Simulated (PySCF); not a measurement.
C₅H₈S. Atoms are numbered in the order given.

```xyz
14

C      2.5391     0.0478     1.2729
C      1.4244     0.2530     0.6209
C      0.3177     0.4612    -0.0572
C     -0.1874     1.8235    -0.4357
S     -0.5495    -0.9743    -0.6626
C     -2.1999    -0.7144     0.0324
H      2.5599     0.0138     2.3679
H      3.4876    -0.1047     0.7458
H     -1.1850     2.0101    -0.0068
H      0.4898     2.6085    -0.0720
H     -0.2783     1.9037    -1.5304
H     -2.1650    -0.6632     1.1303
H     -2.7943    -1.5909    -0.2624
H     -2.6860     0.1853    -0.3717
```
Charge 0, spin multiplicity 1.

Coordinates come from a PBE0-D3(BJ)/def2-SVP optimisation. Other conformers were not sampled.

These are PBE/def2-TZVP in PySCF values and carry that method's errors.

Atomic charges (e):

```json
[
 {"atom": "C1", "meta-Löwdin": "-0.30", "Mulliken": "[?]", "IAO": "-0.36", "Löwdin": "-0.21"},
 {"atom": "C2", "meta-Löwdin": "0.01", "Mulliken": "0.06", "IAO": "0.02", "Löwdin": "-0.10"},
 {"atom": "C3", "meta-Löwdin": "-0.11", "Mulliken": "[?]", "IAO": "-0.14", "Löwdin": "-0.43"},
 {"atom": "C4", "meta-Löwdin": "-0.34", "Mulliken": "[?]", "IAO": "-0.43", "Löwdin": "-0.29"},
 {"atom": "S5", "meta-Löwdin": "0.10", "Mulliken": "-0.08", "IAO": "0.15", "Löwdin": "0.54"},
 {"atom": "C6", "meta-Löwdin": "-0.42", "Mulliken": "-0.37", "IAO": "-0.52", "Löwdin": "-0.52"},
 {"atom": "H7", "meta-Löwdin": "0.14", "Mulliken": "0.14", "IAO": "0.17", "Löwdin": "0.14"},
 {"atom": "H8", "meta-Löwdin": "0.14", "Mulliken": "0.14", "IAO": "0.17", "Löwdin": "0.14"},
 {"atom": "H9", "meta-Löwdin": "0.12", "Mulliken": "[?]", "IAO": "0.15", "Löwdin": "0.13"},
 {"atom": "H10", "meta-Löwdin": "0.13", "Mulliken": "[?]", "IAO": "0.16", "Löwdin": "0.14"},
 {"atom": "H11", "meta-Löwdin": "0.13", "Mulliken": "[?]", "IAO": "0.16", "Löwdin": "0.13"},
 {"atom": "H12", "meta-Löwdin": "0.13", "Mulliken": "0.14", "IAO": "0.16", "Löwdin": "0.11"},
 {"atom": "H13", "meta-Löwdin": "0.14", "Mulliken": "0.14", "IAO": "0.17", "Löwdin": "0.12"},
 {"atom": "H14", "meta-Löwdin": "0.12", "Mulliken": "0.14", "IAO": "0.15", "Löwdin": "0.11"}
]
```

Question: What belongs in the gaps? (Estimate from the structure and the level; the computed values follow.)

Answer: 
- C1, Mulliken: -0.30
- C3, Mulliken: -0.01
- C4, Mulliken: -0.37
- H9, Mulliken: 0.13
- H10, Mulliken: 0.13
- H11, Mulliken: 0.13

Computed Mayer and Wiberg (Löwdin basis) orders of the bonds:
| bond | Mayer | Wiberg |
|---|---|---|
| C1–C2 | 1.95 | 2.17 |
| C2–C3 | 1.78 | 1.94 |
| C3–C4 | 0.95 | 1.27 |
| C3–S5 | 1.04 | 1.39 |
| S5–C6 | 1.07 | 1.46 |
| C1–H7 | 0.93 | 0.87 |
| C1–H8 | 0.93 | 0.86 |
| C4–H9 | 0.95 | 0.88 |
| C4–H10 | 0.96 | 0.89 |
| C4–H11 | 0.95 | 0.89 |
| C6–H12 | 0.95 | 0.94 |
| C6–H13 | 0.95 | 0.93 |
| C6–H14 | 0.95 | 0.94 |
